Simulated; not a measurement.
Ac, 89 electrons, occupied as [Rn] 6d1 7s2 (the NIST ground configuration). Calculated with a radial shooting solver on a logarithmic mesh with Libxc functionals: scalar-relativistic Kohn-Sham, PBE, spin-polarised, spherical densities, finite nucleus; open shells are filled with parallel spins first (spin-orbit coupling, left out, can overturn this in heavy ions); Fermi nuclear charge, rms radius 5.6697 fm.

Normalised radial functions P(r) = r R(r), r in bohr:

r	7s down	6d down
0.000662	0.0143	0.0000
0.0009117	0.0178	0.0000
0.001256	0.0218	0.0000
0.001743	0.0265	0.0000
0.0024	0.0314	0.0001
0.003305	0.0359	0.0001
0.004552	0.0390	0.0003
0.006268	0.0392	0.0007
0.008702	0.0340	0.0015
0.01198	0.0210	0.0034
0.0165	-0.0009	0.0075
0.02273	-0.0292	0.0157
0.0313	-0.0540	0.0307
0.04345	-0.0569	0.0557
0.05983	-0.0205	0.0866
0.0824	0.0451	0.1093
0.1135	0.0844	0.0936
0.1563	0.0313	0.0134
0.2169	-0.0862	-0.1069
0.2987	-0.1021	-0.1543
0.4114	0.0515	-0.0407
0.5665	0.1709	0.1644
0.7802	0.0332	0.2492
1.074	-0.2177	0.0797
1.492	-0.2219	-0.2505
2.054	0.0929	-0.5034
2.829	0.4372	-0.5618
3.895	0.5505	-0.4671
5.364	0.4142	-0.3038
7.447	0.1906	-0.1449
10.26	0.0531	-0.0494
14.12	0.0076	-0.0104

7s down: eigenvalue -3.720 eV, 6 radial nodes at r = 0.0163, 0.0666, 0.171, 0.377, 0.813, 1.90 bohr, <r> = 4.38 bohr, 90 % of the charge inside 6.41 bohr. 6d down (empty): eigenvalue -2.010 eV, 3 radial nodes at r = 0.162, 0.439, 1.17 bohr, <r> = 3.60 bohr, 90 % of the charge inside 5.72 bohr.

Time and hardware: the calculation behind this took 3.6 s of wall time on one thread (processor not recorded).
